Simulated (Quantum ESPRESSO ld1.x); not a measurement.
Results of a calculation; reference values are marked as such.
Species: Al5+. Configuration: [He] 2s2 2p4. Level of theory: non-relativistic Kohn-Sham, LDA (Slater exchange, Perdew-Wang correlation), spin-polarised, spherical densities, point nucleus; open shells are filled with parallel spins first (ld1.x of Quantum ESPRESSO 7.5).

Unscreened Slater integrals over Kohn-Sham orbitals (cm^-1). They are taken over the spin-up orbitals. Empty in this configuration: 3s.

F0(2p,2p): 375060
F2(2p,2p): 174850
F0(2p,2s): 353410
G1(2p,2s): 209270
F0(2p,1s): 521330
G1(2p,1s): 76299
F0(2p,3s): 159120
G1(2p,3s): 15180
F0(2s,2s): 339070
F0(2s,1s): 477580
G0(2s,1s): 40536
F0(2s,3s): 157070
G0(2s,3s): 12006
F0(1s,1s): 1708400
F0(1s,3s): 178920
G0(1s,3s): 6852.5
F0(3s,3s): 120960

Derived for the open shells (J is the average intra-shell exchange parameter used in DFT+U). 2p: J = F2/5 = 34970 cm^-1; in LS coupling 1D lies 6 F2/25 = 41960 cm^-1 above 3P.

Time and hardware: the run behind this took 0.67 s on one thread of Intel Xeon at 2.6 GHz. The host was shared with other jobs, which can slow a run.
